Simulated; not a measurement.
## What each rung costs, and what it gives

Saddle point of C2H6F2Si, singlet (C₂H₆F₂Si (CC[SiH](F)F) → C₂H₆ (CC) + SiF₂; bonds formed: C2–H4; bonds broken: Si1–C2, Si1–H4), PBE0-D4/def2-TZVP structure:

Si1  (-0.950, 1.546, 0.117)
C2  (0.560, 0.059, -0.273)
C3  (0.124, -1.373, -0.082)
H4  (-0.727, 0.716, -1.084)
F5  (0.077, 2.720, 0.462)
F6  (-1.392, 0.888, 1.504)
H7  (1.089, 0.476, 0.597)
H8  (1.187, 0.226, -1.151)
H9  (-0.407, -1.753, -0.958)
H10  (-0.540, -1.472, 0.780)
H11  (0.978, -2.034, 0.089)
(Å)

Barriers are electronic and count from the start structure reached by relaxing down the imaginary mode.

Computed with an electronic-structure code (basis: as named in each row); correlated methods freeze the cores. B3LYP uses VWN-RPA correlation. Extrapolation: Hartree–Fock as exp(−7.88 √X), correlation as X^−2.97.

Times are rough, for one single point on 8 threads of a shared host (Intel Xeon Platinum 8259CL).

The estimate by CCSD(T) at an estimated basis limit (MP2 extrapolated from triple and quadruple zeta, plus CCSD(T) − MP2 in triple zeta) is 373.5 kJ/mol.

| method | basis | time (s) | barrier (kJ/mol) | method less estimate |
| --- | --- | --- | --- | --- |
| HF | STO-3G | under 1 | 555.3 | 181.8 |
| PBE-D4 | STO-3G | under 1 | 384.5 | 11.0 |
| SPW92 | def2-SVP | under 1 | 312.4 | -61.1 |
| B3LYP-D4 | 6-31G | under 1 | 342.6 | -30.8 |
| PBE-D4 | def2-SVP | under 1 | 322.3 | -51.1 |
| PBE0-D4 | def2-SVP | under 1 | 358.1 | -15.4 |
| SPW92 | def2-TZVPP | 1 | 317.5 | -56.0 |
| PBE-D4 | def2-TZVPP | 1 | 327.5 | -46.0 |
| BLYP-D4 | def2-TZVPP | 1 | 334.6 | -38.9 |
| B3LYP-D4 | def2-TZVPP | 2 | 362.7 | -10.8 |
| BHLYP-D4 | def2-TZVPP | 2 | 402.6 | 29.1 |
| PBE0-D4 | def2-TZVPP | 2 | 362.1 | -11.4 |
| wB97M-V | def2-SVP | 2 | 373.2 | -0.3 |
| CAM-B3LYP-D4 | def2-TZVPP | 2 | 382.7 | 9.2 |
| r2SCAN-D4 | def2-TZVPP | 2 | 352.0 | -21.4 |
| r2SCAN0-D4 | def2-TZVPP | 2 | 376.8 | 3.3 |
| CCSD(T) | def2-SVP | 3 | 377.7 | 4.3 |
| PBE-QIDH | def2-TZVPP | 3 | 388.7 | 15.2 |
| B2PLYP | def2-TZVPP | 3 | 374.4 | 0.9 |
| RPA on PBE | def2-TZVPP | 4 | 366.6 | -6.9 |
| wB97X-V | def2-TZVPP | 4 | 390.5 | 17.1 |
| wB97M-V | def2-TZVPP | 4 | 378.4 | 4.9 |
| B97M-V | def2-TZVPP | 4 | 355.7 | -17.8 |
| MP2 | def2-QZVPP | 16 | 383.3 | 9.8 |
| CCSD(T) | def2-TZVPP | 56 | 376.5 | 3.0 |

All methods are single points on the PBE0-D4 structures.

T1 diagnostic: at most 0.014. The restricted Hartree–Fock reference is unstable towards an unrestricted one at one or more of these structures. A large double-excitation amplitude points to some diradical character; no triplet was computed.

Losses and insertions of silylenes and their heavier kin drive the gas-phase chemistry of silicon and germanium vapour deposition.
